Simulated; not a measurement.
Ionisation ladder of zinc, from Zn XXIII to Zn XXX. Each ion is in the ground configuration listed by NIST, and IE = E(next ion) - E(this ion), with E = 0 for the bare nucleus. All-electron calculation, scalar-relativistic Kohn-Sham, PBE, spin-unpolarised, spherical densities, point nucleus. Program: a radial shooting solver on a logarithmic mesh with Libxc functionals.

species    configuration  E (hartree)  IE, Delta-SCF (eV)  IE, NIST (eV)       kind  error (eV)
Zn XXIII    [He] 2s2 2p4  -1427.77839              2096.2           2085  semi-emp.       +11.2
Zn XXIV     [He] 2s2 2p3  -1350.74297              2219.4           2214  semi-emp.        +5.4
Zn XXV      [He] 2s2 2p2  -1269.18041              2344.5           2358  semi-emp.       -13.5
Zn XXVI     [He] 2s2 2p1  -1183.02105              2471.1           2492  semi-emp.       -20.4
Zn XXVII        [He] 2s2  -1092.21087              2675.5           2670  semi-emp.        +5.6
Zn XXVIII       [He] 2s1   -993.88850              2778.9         2782.0     theory        -3.1
Zn XXIX             [He]   -891.76722             11918.4        11864.9     theory       +53.5
Zn XXX               1s1   -453.77396             12347.8        12388.9     theory       -41.1

Reference values: NIST Atomic Spectra Database (exp. = measured, semi-emp. = semi-empirical, theory = theoretical value adopted there). Errors are taken from the NIST values before rounding. The ionisation energy per charge of the ion left behind rises most, in proportion, at Zn XXIX ([He]), from 99.245 to 410.98 eV. Against the entries that are not theoretical the mean signed error is -0.1 % and the largest -0.8 %. Spin polarisation and multiplet splitting are left out, so open shells lie too high by an amount that depends on their filling.

Beside tabulated values, note that spin-unpolarised runs miss the spin-polarisation part of the exchange energy of open shells.

Run times: 8 timed runs behind this took 0.01 to 0.04 s of wall time each (median 0.03 s), on one thread (processor not recorded).
